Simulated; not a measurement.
Coupled-cluster diagnostics for ZrCp2(ox) (C₁₂H₁₀O₄Zr).

Geometry of the singlet (PBE-D4/def2-SVP):

```tsv
atom	x (Å)	y (Å)	z (Å)
Zr1	-0.025	-0.006	0.043
C2	2.266	-0.162	-1.041
C3	2.160	-1.267	-0.148
C4	2.118	-0.753	1.186
C5	2.181	0.663	1.115
C6	2.256	1.036	-0.263
H7	2.337	-0.220	-2.134
H8	2.128	-2.328	-0.429
H9	2.016	-1.351	2.101
H10	2.134	1.354	1.966
H11	2.324	2.061	-0.651
C12	-0.576	0.905	-2.255
C13	-1.585	1.400	-1.379
C14	-2.354	0.291	-0.918
C15	-1.826	-0.890	-1.513
C16	-0.721	-0.517	-2.334
H17	0.174	1.508	-2.783
H18	-1.732	2.448	-1.086
H19	-3.186	0.337	-0.204
H20	-2.184	-1.912	-1.336
H21	-0.106	-1.198	-2.937
O22	-0.805	-1.400	1.320
C23	-1.370	-1.026	2.482
O24	-1.870	-1.757	3.301
C25	-1.304	0.546	2.662
O26	-1.725	1.111	3.641
O27	-0.727	1.127	1.595
```

In the def2 sets Zr takes a core potential; there is no spin–orbit coupling. Correlated methods freeze 16 core orbitals; core or outer-core shells of Zr are correlated, in sets that lack core-valence functions.

Task: Estimate the CCSD(T) correlation energy, the shares of MP2 and (T), T1 and the reference's ⟨S²⟩ for: charge 0, singlet, own geometry in def2-SVP; and the rough time on 2 threads of AMD EPYC 7R13 on a shared host and a share (18 GiB) of an NVIDIA H100 80GB HBM3.

Result: 
| state | basis | correlation (eV) | MP2 share (%) | (T) share (%) | T1 | ⟨S²⟩ (pure) | wall time |
| --- | --- | --- | --- | --- | --- | --- | --- |
| charge 0, singlet, own geometry | def2-SVP | -74.701 | 94.5 | 4.3 | 0.017 | 0.00 (0.00) | 38 s |
Customary marks for T1 are 0.02 (closed shells), 0.045 (open shells) and about 0.05 (3d metals). T1 stays under 0.02 throughout.
